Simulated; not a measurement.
Input:

Input:
```yaml
crystal:
  periodic: [false, false, false]
  atoms:
    - {symbol: C, position_ang: [2.61138497, -0.05887699, -0.61106675]}
    - {symbol: C, position_ang: [1.11733448, 0.23576107, -0.70929090]}
    - {symbol: C, position_ang: [0.34880589, -0.24313114, 0.52715723]}
    - {symbol: C, position_ang: [-1.14013499, 0.06111966, 0.47848545]}
    - {symbol: C, position_ang: [-1.68466437, 0.90221094, 1.32101023]}
    - {symbol: C, position_ang: [-1.94258610, -0.65324190, -0.58009879]}
    - {symbol: H, position_ang: [3.05303590, 0.43353042, 0.25851375]}
    - {symbol: H, position_ang: [3.14395277, 0.28985555, -1.49762114]}
    - {symbol: H, position_ang: [2.79519689, -1.13142613, -0.51211410]}
    - {symbol: H, position_ang: [0.71141918, -0.24069131, -1.60499484]}
    - {symbol: H, position_ang: [0.95652133, 1.31073020, -0.82994344]}
    - {symbol: H, position_ang: [0.47711026, -1.32733283, 0.63145101]}
    - {symbol: H, position_ang: [0.78496400, 0.21255132, 1.41876687]}
    - {symbol: H, position_ang: [-1.36009246, 1.51821620, 2.14552496]}
    - {symbol: H, position_ang: [-3.00296136, -0.42494879, -0.49259445]}
    - {symbol: H, position_ang: [-1.80837792, -1.73536810, -0.49262971]}
    - {symbol: H, position_ang: [-1.61160771, -0.36816656, -1.58153778]}
basis:
  gaussian:
    orbitals: 6-31G*
magnetization: {spin_polarized: true, initial_magnetization: 1}
correlation: {method: ccsd_t, electrons: outside_noble_gas}
```

### Question
Which total energy does the run end on?

### Answer
-234.38237 Eh (CCSD(T)/6-31G*).

The determinant is spin-contaminated: <S^2> is 0.95 against 0.75 for a pure state.
